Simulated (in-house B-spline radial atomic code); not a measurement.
# Rn: [Xe] 4f14 5d10 6s2 6p5 7g1 (an excited or competing configuration)

All numbers are computed (Dirac-Hartree-Fock, average of configuration; Fermi nucleus of rms radius 5.6915 fm) with a radial B-spline atomic code at the basis-set limit, not measured.

Screening seen three ways: the hydrogenic charge with the same mean radius, Z_r = [3n² - l(l+1)]/(2<r>), the one with the same energy, Z_e = n√(-2ε), and Slater's rules. Values are occupation-weighted means over j. An effective charge above Z reflects the relativistic contraction of the inner shells.

```csv
shell,electrons,ε (eV),<r> (bohr),Z_r,Z_e,Slater
1s,2,-99089,0.01504,99.71,85.34,85.70
2s,2,-18208,0.0625,96.00,73.16,81.85
2p,6,-15651,0.05735,87.18,67.83,81.85
3s,2,-4548.6,0.1623,83.17,54.85,74.75
3p,6,-3803.7,0.1645,75.97,50.16,74.75
3d,10,-2993.6,0.1507,69.68,44.50,64.85
4s,2,-1133.1,0.3562,67.37,36.50,58.25
4p,6,-882.09,0.3789,60.71,32.21,58.25
4d,10,-577.21,0.3977,52.80,26.05,46.85
4f,14,-255.01,0.4065,44.28,17.32,35.45
5s,2,-237.75,0.7758,48.34,20.90,28.35
5p,6,-160.94,0.8715,41.88,17.20,28.35
5d,10,-65.639,1.074,32.11,10.98,14.85
6s,2,-37.05,1.882,28.69,9.90,8.60
6p,5,-19.799,2.344,22.61,7.24,8.60
7g,1,-0.27767,63.5,1.00,1.00,-
```

The least bound orbital is 7g7/2 at -0.2777 eV, and it is also the most diffuse (<r> = 63.5 bohr).

Spin-orbit splittings of the orbital energies (j = l + 1/2 above j = l - 1/2 when positive): 2p 2755 eV, 3p 630.3 eV, 3d 130.8 eV, 4p 160.5 eV, 4d 30.19 eV, 4f 7.229 eV, 5p 33.54 eV, 5d 4.696 eV, 6p 4.446 eV, 7g -3.143e-07 eV.

For the 1s electron the small component carries 10.9 % of the norm, the zero-frequency Breit interaction raises the level by 404.2 eV, self-energy by 267.8 eV, and vacuum polarisation lowers it by 60.72 eV.

Run time: the calculation behind this took 9.4 s (wall time) on one thread (processor not recorded).
